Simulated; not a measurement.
Cr III, configuration [Ar] 3d3 4s1 (not the ground configuration).

Calculated with a radial shooting solver on a logarithmic mesh with Libxc functionals: Dirac Kohn-Sham, PBE, spin-unpolarised, spherical densities, point nucleus; open shells fill j = l - 1/2 first.

Energy parts (hartree):
| part | energy |
|---|---|
| total | -1049.48955 |
| kinetic | 1061.91814 |
| electron-nucleus | -2484.35438 |
| Hartree | 420.74827 |
| exchange-correlation | -47.80159 |

Orbitals (lengths in bohr, moments of r in powers of bohr; <r^-3> diverges for s and p1/2):
\begin{tabular}{lrrrrr}
orbital & occ. & eigenvalue (hartree) & <r> & <r^-3> & small-component weight \\ \hline
1s1/2 & 2 & -217.1165 & 0.06355 & - & 7.42e-03 \\
2s1/2 & 2 & -25.58909 & 0.2930 & - & 1.33e-03 \\
2p1/2 & 2 & -21.88578 & 0.2580 & - & 1.31e-03 \\
2p3/2 & 4 & -21.56825 & 0.2608 & 354.2 & 1.29e-03 \\
3s1/2 & 2 & -3.73891 & 0.8891 & - & 2.88e-04 \\
3p1/2 & 2 & -2.70211 & 0.9358 & - & 2.54e-04 \\
3p3/2 & 4 & -2.66296 & 0.9439 & 43.96 & 2.50e-04 \\
3d3/2 & 3 & -1.04805 & 1.136 & 3.872 & 1.65e-04 \\
3d5/2 & 0 & -1.04413 & 1.139 & 3.820 & 1.64e-04 \\
4s1/2 & 1 & -0.76216 & 2.582 & - & 4.65e-05 \\
\end{tabular}

The highest occupied level is 4s1/2 at -20.739 eV. The configuration is held as typed, so some empty levels lie below it. Summed over all electrons, <r^2> = 21.21 bohr^2, which gives a Langevin (diamagnetic) susceptibility term of -16.8 x 10^-6 cm^3/mol.

Time and hardware: the run behind this took 0.1 s of wall time on one thread (processor not recorded).
